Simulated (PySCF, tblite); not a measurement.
Parent: `[CH3:1][C@H:2]([SiH3:3])[C:4](=[S:5])[CH2:6][F:7]` with C1–C2–C4–S5 23°, C2–C4–C6–F7 1°, C4H9FSSi.

The geometries are computed with GFN2-xTB (gas phase). One conformer each, not checked by frequencies here.

```
coordinate of the parent    value
                   C1–C2  1.521 Å
                  C2–Si3  1.946 Å
                   C2–C4  1.461 Å
                   C4=S5  1.634 Å
                   C4–C6  1.501 Å
                   C6–F7  1.373 Å
               C1–C2–Si3   109.8°
                C1–C2–C4   113.9°
               Si3–C2–C4   106.7°
                C2–C4–S5   124.2°
                C2–C4–C6   118.5°
                S5–C4–C6   117.2°
                C4–C6–F7   113.1°
```

Task: How does the shared frame change in `[CH3:1][S:2][C@@:3]([CH3:4])([SiH3:5])[C:6](=[S:7])[CH2:8][F:9]` with C1–S2–C3–C4 59°, S2–C3–C6–S7 129°, C3–C6–C8–F9 -42°, C5H11FS2Si? Atoms pair as C1 = C4, C2 = C3, Si3 = Si5, C4 = C6, S5 = S7, C6 = C8, F7 = F9 (parent first).

Result: 
```csv
parent,relative,value in the relative,change
C1–C2,C4–C3,1.518 Å,-0.003
C2–Si3,C3–Si5,1.962 Å,+0.016
C2–C4,C3–C6,1.460 Å,-0.001
C4=S5,C6=S7,1.635 Å,+0.001
C4–C6,C6–C8,1.503 Å,+0.002
C6–F7,C8–F9,1.375 Å,+0.002
C1–C2–Si3,C4–C3–Si5,109.5°,-0.3
C1–C2–C4,C4–C3–C6,113.5°,-0.4
Si3–C2–C4,Si5–C3–C6,110.1°,+3.4
C2–C4–S5,C3–C6–S7,123.3°,-0.9
C2–C4–C6,C3–C6–C8,119.0°,+0.5
S5–C4–C6,S7–C6–C8,117.7°,+0.5
C4–C6–F7,C6–C8–F9,111.8°,-1.3
```

Of the parent's bonds, C2–Si3 changes most (+0.016 Å). Bonds of the relative outside the shared frame: C1–S2 1.821, S2–C3 1.846 Å. Point group C1 → C1.

Task: How does the shared frame change in `[CH:1]#[C:2][C@:3]([CH3:4])([SiH3:5])[C:6](=[S:7])[CH2:8][F:9]` with C2–C3–C6–S7 -151°, C3–C6–C8–F9 36°, C6H9FSSi? Atoms pair as C1 = C4, C2 = C3, Si3 = Si5, C4 = C6, S5 = S7, C6 = C8, F7 = F9 (parent first).

Result: 
| parent | relative | value in the relative | change |
| --- | --- | --- | --- |
| C1–C2 | C4–C3 | 1.530 Å | +0.009 |
| C2–Si3 | C3–Si5 | 1.968 Å | +0.022 |
| C2–C4 | C3–C6 | 1.468 Å | +0.007 |
| C4=S5 | C6=S7 | 1.634 Å | 0.000 |
| C4–C6 | C6–C8 | 1.501 Å | 0.000 |
| C6–F7 | C8–F9 | 1.373 Å | 0.000 |
| C1–C2–Si3 | C4–C3–Si5 | 107.8° | -2.0 |
| C1–C2–C4 | C4–C3–C6 | 113.1° | -0.8 |
| Si3–C2–C4 | Si5–C3–C6 | 105.5° | -1.2 |
| C2–C4–S5 | C3–C6–S7 | 123.3° | -0.9 |
| C2–C4–C6 | C3–C6–C8 | 119.2° | +0.7 |
| S5–C4–C6 | S7–C6–C8 | 117.6° | +0.4 |
| C4–C6–F7 | C6–C8–F9 | 113.4° | +0.3 |

Of the parent's bonds, C2–Si3 changes most (+0.022 Å). Bonds of the relative outside the shared frame: C1≡C2 1.198, C2–C3 1.443 Å. Point group C1 → C1.

Task: How does the shared frame change in `[CH3:1][CH2:2][C@@:3]([CH3:4])([SiH3:5])[C:6](=[S:7])[CH2:8][F:9]` with C1–C2–C3–C4 59°, C2–C3–C6–S7 142°, C3–C6–C8–F9 -35°, C6H13FSSi? Atoms pair as C1 = C4, C2 = C3, Si3 = Si5, C4 = C6, S5 = S7, C6 = C8, F7 = F9 (parent first).

Result: 
```json
{"parent": "C1–C2", "relative": "C4–C3", "value in the relative": "1.529 Å", "change": "+0.008"}
{"parent": "C2–Si3", "relative": "C3–Si5", "value in the relative": "1.960 Å", "change": "+0.014"}
{"parent": "C2–C4", "relative": "C3–C6", "value in the relative": "1.467 Å", "change": "+0.006"}
{"parent": "C4=S5", "relative": "C6=S7", "value in the relative": "1.637 Å", "change": "+0.003"}
{"parent": "C4–C6", "relative": "C6–C8", "value in the relative": "1.504 Å", "change": "+0.003"}
{"parent": "C6–F7", "relative": "C8–F9", "value in the relative": "1.375 Å", "change": "+0.002"}
{"parent": "C1–C2–Si3", "relative": "C4–C3–Si5", "value in the relative": "106.1°", "change": "-3.7"}
{"parent": "C1–C2–C4", "relative": "C4–C3–C6", "value in the relative": "111.4°", "change": "-2.5"}
{"parent": "Si3–C2–C4", "relative": "Si5–C3–C6", "value in the relative": "105.8°", "change": "-0.9"}
{"parent": "C2–C4–S5", "relative": "C3–C6–S7", "value in the relative": "123.3°", "change": "-0.9"}
{"parent": "C2–C4–C6", "relative": "C3–C6–C8", "value in the relative": "121.0°", "change": "+2.5"}
{"parent": "S5–C4–C6", "relative": "S7–C6–C8", "value in the relative": "115.7°", "change": "-1.5"}
{"parent": "C4–C6–F7", "relative": "C6–C8–F9", "value in the relative": "114.0°", "change": "+0.9"}
```

Of the parent's bonds, C2–Si3 changes most (+0.014 Å). Bonds of the relative outside the shared frame: C1–C2 1.528, C2–C3 1.536 Å. Point group C1 → C1.
